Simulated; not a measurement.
Reactions of FH$_{3}$OSeSi, SMILES `O[SiH](F)[SeH]`.

Gas-phase electronic energies from the program, PBE0-D4/def2-TZVP geometries. CCSD(T)/CBS is the MP2 limit (def2-TZVPP, def2-QZVPP) plus CCSD(T) − MP2 in def2-TZVPP, frozen cores. This one scheme is used for every species. def2 core potentials past Kr. For Ge, I, Na, Se, Sn, Te outer-core shells are correlated without core-valence functions, which leaves a few kJ/mol of doubt a bond. Scalar relativity is left out up to krypton. One conformer a species, not always the lowest.

```json
{"reaction": "`O[SiH](F)[SeH]` + `O[SiH](O)C[SiH](F)F` → `O[SiH](O)C[SiH](O)F` + `F[SiH](F)[SeH]`", "CCSD(T)/CBS(def2) (kcal/mol)": "-1.9"}
{"reaction": "`O[SiH](F)[SeH]` + CH₃OH → `CO[SiH](F)[SeH]` + H₂O", "CCSD(T)/CBS(def2) (kcal/mol)": "-0.2"}
{"reaction": "`O[SiH](F)[SeH]` + `B[SiH2]C(=N)O` → `N=C(O)[SiH2][SeH]` + `B[SiH](O)F`", "CCSD(T)/CBS(def2) (kcal/mol)": "3.9"}
{"reaction": "`O[SiH](F)[SeH]` + HI → `O[SiH](F)I` + H₂Se", "CCSD(T)/CBS(def2) (kcal/mol)": "-5.1"}
{"reaction": "`O[SiH](F)[SeH]` + `N[Si](O)(F)F` → `O[SiH](F)N[Si](O)(F)F` + H₂Se", "CCSD(T)/CBS(def2) (kcal/mol)": "?"}
{"reaction": "`O[SiH](F)[SeH]` + `C[NH][GeH3]` → `C[N]([GeH3])[SiH](O)F` + H₂Se", "CCSD(T)/CBS(def2) (kcal/mol)": "-5.0"}
{"reaction": "`O[SiH](F)[SeH]` + `C[Te]C(F)(F)F` → `C[Te][SiH](O)F` + `FC(F)(F)[SeH]`", "CCSD(T)/CBS(def2) (kcal/mol)": "6.8"}
{"reaction": "`O[SiH](F)[SeH]` + `C[O][SnH3]` → `C[O][SnH2][SeH]` + `O[SiH2]F`", "CCSD(T)/CBS(def2) (kcal/mol)": "-5.9"}
{"reaction": "`O[SiH](F)[SeH]` + `[CH3][Na]` → `C[SiH](F)[SeH]` + `[OH][Na]`", "CCSD(T)/CBS(def2) (kcal/mol)": "?"}
{"reaction": "`O[SiH](F)[SeH]` + `ClC[SiH2]Cl` → `O[SiH](F)CCl` + `Cl[SiH2][SeH]`", "CCSD(T)/CBS(def2) (kcal/mol)": "?"}
```

Fill in the missing values. (An estimate is asked.)

Computed: `O[SiH](F)[SeH]` + `N[Si](O)(F)F` → `O[SiH](F)N[Si](O)(F)F` + H₂Se: -3.8 kcal/mol; `O[SiH](F)[SeH]` + `[CH3][Na]` → `C[SiH](F)[SeH]` + `[OH][Na]`: -6.7 kcal/mol; `O[SiH](F)[SeH]` + `ClC[SiH2]Cl` → `O[SiH](F)CCl` + `Cl[SiH2][SeH]`: +1.2 kcal/mol.

Largest T1 diagnostic: 0.014, for `B[SiH2]C(=N)O`.

Wall-clock times of runs on species here (2 to 14 atoms): PBE0-D4/def2-TZVPP single point (29 runs), 0.2 to 12 s each on 2 to 4 threads, plus one NVIDIA H100 GPU for 4 of the runs; MP2/def2-QZVPP single point (23 runs), 4.1 to 39 s each on 2 to 4 threads, plus one NVIDIA H100 GPU for 5 of the runs; PBE0-D4/def2-TZVP relaxation (29 runs), 0.8 to 95 s each on 2 to 4 threads, plus one NVIDIA H100 GPU for 4 of the runs; PBE0-D4/def2-TZVP vibrational analysis (22 runs), 0.8 s to 7.6 min each on 2 to 4 threads. They ran on various AMD EPYC, Arm Neoverse and Intel Xeon processors (where recorded). Some hosts and some GPUs were shared with other jobs. The program was a development build.
